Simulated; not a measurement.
Compare A (`[SiH3]S[CH2][GeH3]`) with its isomer B (`C[SiH2][GeH2][SH]`).

Gas-phase electronic energies from the program, PBE0-D4/def2-TZVP geometries. CBS: MP2 limit from def2 TZ/QZ plus the TZ coupled-cluster correction, frozen cores. DFT in def2-TZVPP. B3LYP here is the variant with VWN-RPA as its local correlation; programs differ in this. For Ge outer-core shells are correlated without core-valence functions, which leaves a few kJ/mol of doubt a bond. Scalar relativity is left out up to krypton. Each species was taken in one conformer, which may not be the lowest.

Task: Which is lower in electronic energy at CCSD(T)/CBS, and by how much? (Estimate.)

Result: The calculation gave: B, by 18.4 kcal/mol.

Task: Give E(B) − E(A) in kcal/mol with ωB97M-V, CCSD/def2-TZVPP, PBE0-D4, B3LYP, B3LYP-D4, MP2/def2-TZVPP, PBE-D4. (An estimate is asked.)

Result: The calculation gave: ωB97M-V -19.3, CCSD/def2-TZVPP -19.1, PBE0-D4 -20.9, B3LYP -20.2, B3LYP-D4 -20.0, MP2/def2-TZVPP -17.8, PBE-D4 -20.9. None reverses the order clearly.

Largest T1 diagnostic: 0.011.

Wall-clock times of runs on species here (12 atoms): PBE-D4/def2-TZVPP single point (2 runs), 2.8 to 3.4 s each; CCSD(T)/def2-TZVPP single point (2 runs), 3.7 to 5.3 min each. They ran on 4 threads of Arm Neoverse V1 or Arm Neoverse V2. The hosts were shared with other jobs. The program was a development build.
